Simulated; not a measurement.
Energy difference R1 + R2 → P1, each structure at its B3LYP-D3(BJ)/def2-TZVP stationary point, reached from a drawn start (curvature not checked).
R1, FH5OSi (SMILES F[SiH3].O) (charge 0, multiplicity 1, Z-matrix in Å and degrees):
```
Si
F 1 1.6174
H 1 1.4736 2 106.09
H 1 1.4740 3 113.34 2 -115.95
H 1 1.4765 3 112.47 4 -128.93
O 4 2.7222 1 75.65 3 -62.86
H 6 0.9634 4 93.46 1 -129.84
H 6 0.9634 7 105.75 4 -149.40
```
P1, FH7O2Si (SMILES F[SiH3].O.O) (charge 0, multiplicity 1):
```xyz
11

Si    -0.026    -0.706     1.541
F      0.015    -0.478     3.147
H      1.358    -1.061     1.180
H     -0.445     0.611     1.012
H     -1.012    -1.775     1.326
O     -0.128    -0.983    -1.057
H     -0.008    -0.084    -1.416
H      0.589    -1.515    -1.415
O      0.141     1.751    -1.595
H      0.078     2.018    -0.669
H     -0.562     2.224    -2.054
```
R2, H2O (SMILES O) (charge 0, multiplicity 1):
```json
[
 {"atom": "O", "x (Å)": "0.0000", "y (Å)": "0.0000", "z (Å)": "0.3896"},
 {"atom": "H", "x (Å)": "0.0000", "y (Å)": "0.7650", "z (Å)": "-0.1949"},
 {"atom": "H", "x (Å)": "0.0000", "y (Å)": "-0.7650", "z (Å)": "-0.1949"}
]
```

P less R. No zero-point or thermal terms. One arrangement of each flexible species, with no search for the lowest. No counterpoise correction.

Frozen-core correlation throughout.

Programs: an electronic-structure code. Each number belongs to the level named beside it.

Task: Give the reaction energy at the level PBE/def2-TZVPPD.

Result: -7.0 kcal/mol

Task: Predict the reaction energy from PBE0/def2-TZVPPD.

Result: -6.7 kcal/mol

Task: What reaction energy does CCSD/aug-cc-pV(T+d)Z give?

Result: -6.5 kcal/mol
